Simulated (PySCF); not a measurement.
The multiplicity was assumed; other spin states weren't computed. def2 core potentials replace the inner electrons of Mo. The geometry has D3 symmetry (within 0.05 Å) and had no frequency check at the DFT level, so a distortion to lower symmetry isn't ruled out.

Excitations are Tamm–Dancoff values on a coarser integration grid.

Cartesian coordinates (Å):
```xyz
26

Mo     0.0012    -0.0011     1.0887
Mo    -0.0009     0.0011    -1.0887
C      2.0827    -0.1086     1.4488
H      2.2973    -1.2031     1.4768
H      2.2814     0.3046     2.4655
H      2.7778     0.3604     0.7240
C     -0.9451     1.8552     1.4534
H     -1.3993     1.8186     2.4714
H     -1.7011     2.2236     0.7316
H     -0.1047     2.5885     1.4804
C     -1.1317    -1.7502     1.4508
H     -1.0748    -2.5870     0.7263
H     -2.1870    -1.3894     1.4822
H     -0.8696    -2.1281     2.4669
C      0.9453     1.8581    -1.4499
H      1.7012     2.2255    -0.7273
H      0.1049     2.5916    -1.4760
H      1.3996     1.8229    -2.4678
C     -2.0825    -0.1063    -1.4488
H     -2.2967    -1.2009    -1.4783
H     -2.2814     0.3081    -2.4649
H     -2.7777     0.3615    -0.7233
C      1.1311    -1.7478    -1.4544
H      0.8691    -2.1240    -2.4711
H      1.0739    -2.5858    -0.7313
H      2.1865    -1.3872    -1.4850
```
Charge 0, spin multiplicity 1.

**Question.** What is the computed LUMO, dipole moment, total energy, HOMO–LUMO gap, HOMO and S1 excitation (TDA) (TPSSh-D3(BJ)/def2-SVPD // PBE-D3(BJ)/def2-SVP in PySCF)?

**Answer.** 
LUMO: -1.91 eV
dipole moment: 0.00 D
total energy: -10223.74 eV
HOMO–LUMO gap: 3.86 eV
HOMO: -5.77 eV
S1 excitation (TDA): 3.06 eV
